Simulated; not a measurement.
Ionisation ladder of antimony, from Sb XLV to Sb LI. Each ion is in the ground configuration listed by NIST, and IE = E(next ion) - E(this ion), with E = 0 for the bare nucleus. All-electron calculation, Dirac Kohn-Sham, exchange-only PBE, spin-unpolarised, spherical densities, finite nucleus; open shells fill j = l - 1/2 first; Fermi nuclear charge, rms radius 4.6802 fm. Program: a radial shooting solver on a logarithmic mesh with Libxc functionals.

| species | configuration | E (hartree) | IE, Delta-SCF (eV) | -e(HOMO) (eV) | HOMO | IE, NIST (eV) | kind | error (eV) |
|---|---|---|---|---|---|---|---|---|
| Sb XLV | [He] 2s2 2p3 | -4155.37376 | 7389.8 | 7277.7 | 2p3/2 | 7390 | theory | -0.2 |
| Sb XLVI | [He] 2s2 2p2 | -3883.80480 | 7904.9 | 7786.4 | 2p1/2 | 7887 | theory | +17.9 |
| Sb XLVII | [He] 2s2 2p1 | -3593.30665 | 8142.1 | 8023.4 | 2p1/2 | 8140 | theory | +2.1 |
| Sb XLVIII | [He] 2s2 | -3294.08822 | 8483.1 | 8386.8 | 2s1/2 | 8455 | theory | +28.1 |
| Sb XLIX | [He] 2s1 | -2982.33963 | 8670.8 | 8578.4 | 2s1/2 | 8669.5 | theory | +1.3 |
| Sb L | [He] | -2663.69445 | 35861 | 35455 | 1s1/2 | 35710.0 | theory | +151.3 |
| Sb LI | 1s1 | -1345.81502 | 36621 | 36262 | 1s1/2 | 36668.2 | theory | -46.7 |

Reference values: NIST Atomic Spectra Database (exp. = measured, semi-emp. = semi-empirical, theory = theoretical value adopted there). The ionisation energy per charge of the ion left behind rises most, in proportion, at Sb L ([He]), from 176.95 to 717.23 eV. Spin polarisation and multiplet splitting are left out, so open shells lie too high by an amount that depends on their filling.

Beside tabulated values, note that spin-unpolarised runs miss the spin-polarisation part of the exchange energy of open shells.

Timing: 7 timed runs behind this needed 0.02 to 0.04 s of wall time each (median 0.03 s), on one thread (processor not recorded).
